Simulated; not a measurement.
Geometry (Å), basis def2-SVP:
```xyz
2

Ca     0.00000     0.00000    -1.07100
Cl     0.00000     0.00000     1.26000
```

Output of a run of the program:

```
WARN dft: RAYON_NUM_THREADS=1 ignored (pool sized by the plan → 1); use --threads N
Functional definition: PBE0
integrals: 0.01 GiB planned
432 factors; integrals over basis functions are off by at most 6.2e-4 eV
mean field: 0.11 GiB planned
mean field evaluation 1: about -30934.7240 eV, gradient 4.7e1 eV
mean field evaluation 2: about -30875.9443 eV, gradient 1.5e2 eV
mean field evaluation 4: about -30941.1610 eV, gradient 3.7e0 eV
mean field evaluation 8: about -30941.3280 eV, gradient 1.1e-1 eV
mean field evaluation 16: about -30941.3281 eV, gradient 2.0e-5 eV
mean field -30941.32809547 eV, -1137.0728347232 hartree, gradient 2.0e-5 eV, S^2 0.000000; 0 other end points of the search recorded, 0 dependent functions left out
reference -30941.32816989 eV, -1137.0728374578 hartree; 18, 18 occupied and 24, 24 virtual orbitals, 432 factors
Total energy: -30941.32816989 eV, -1137.0728374578 hartree
```

### Question
Write an input that produces this run.

### Answer
One answer among several that fit: 
Input:
```yaml
crystal:
  periodic: [false, false, false]
  atoms:
    - {symbol: Ca, position_ang: [-0.00000000, -0.00000000, -1.07099997]}
    - {symbol: Cl, position_ang: [0.00000000, 0.00000000, 1.25999996]}
basis:
  gaussian:
    orbitals: def2-SVP
hamiltonian:
  xc: {name: PBE0}
total_charge: 1
```
